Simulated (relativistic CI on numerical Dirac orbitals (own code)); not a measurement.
**What each ingredient does to the levels of Am LXXI**

Base calculation: Dirac-Coulomb-Breit CI, separate exchange-only KLI orbitals for each configuration, model QED (radiative potential, 1s self-energy scaled to tabulated hydrogen-like ionisation energies), unscaled Slater integrals.

Configuration list (outside the closed core [Ne]): 3s2 3p6 3d7, 3s2 3p5 3d8, 3s2 3p4 3d9, 3s 3p6 3d8, 3p6 3d9, 3s 3p5 3d9, 3s2 3p6 3d6 4s, 3s2 3p6 3d6 4p, 3s2 3p4 3d8 4s, 3s2 3p6 3d6 4d, 3s2 3p5 3d7 4s, 3s2 3p4 3d8 4p, 3s2 3p6 3d6 4f, 3s2 3p4 3d8 4d, 3s2 3p5 3d7 4p, 3s 3p5 3d8 4s, 3s2 3p6 3d5 4s2, 3s2 3p5 3d7 4d, 3s 3p5 3d8 4p, 3s2 3p6 3d5 4s 4p, 3s2 3p5 3d7 4f, 3s 3p6 3d7 4s, 3s 3p5 3d8 4d, 3s2 3p6 3d6 5s, 3s2 3p6 3d5 4s 4d, 3p6 3d8 4s, 3s2 3p5 3d6 4s2, 3s2 3p6 3d6 5p, 3s 3p6 3d7 4p, 3s2 3p6 3d6 5d, 3p6 3d8 4p, 3s2 3p6 3d6 5f, 3s 3p6 3d6 4s2, 3s2 3p5 3d7 5s. Levels of other configurations are missing.

Variants: (1) valence Slater integrals scaled by 0.9. Shifts of the energy above 3s2 3p6 3d7 4F_9/2, in eV, for the lowest level and the first level of each name with at least 55 % of one term (blank where a level changes its place among those of its configuration and J or its character, or is not in the variant):

```csv
Level,Base,Δ(1)
3s2 3p6 3d7 4F_9/2,0.000,0.000
3s2 3p6 3d7 4F_7/2,222.174,+0.539
3s2 3p6 3d7 2H_11/2,240.915,-1.765
3s2 3p6 3d7 2F_7/2,253.050,-2.570
3s2 3p6 3d7 2F_5/2,258.175,-3.071
3s2 3p6 3d7 2D_3/2,285.470,-5.459
3s2 3p6 3d7 4F_5/2,453.416,+0.122
3s2 3p6 3d7 2H_9/2,464.375,-1.300
3s2 3p5 3d8 4G°_11/2,704.494,+3.105
3s2 3p5 3d8 2D°_5/2,721.131,+1.682
3s2 3p5 3d8 4F°_9/2,730.420,+0.559
3s2 3p5 3d8 2P°_1/2,748.275,-0.892
3s2 3p5 3d8 2P°_3/2,769.368,-2.796
3s2 3p5 3d8 4G°_9/2,937.098,+1.985
```

At this charge energies of transitions that change n are usually good to better than 1 %, and those within a shell (Δn = 0) to a few per cent.

Ionisation energy from one configuration of each of the two ions, the ground ones as tabulated or assumed: base 8587.12 eV. The NIST ASD value (theoretical) is 8590 ± 60 eV.

LS names give the leading component of a level, which can be under half, so a name can repeat, a term be missing and a line seem to break the LS rules.

Two timed runs behind this took 14 s of wall time each, on one thread (processor not recorded).
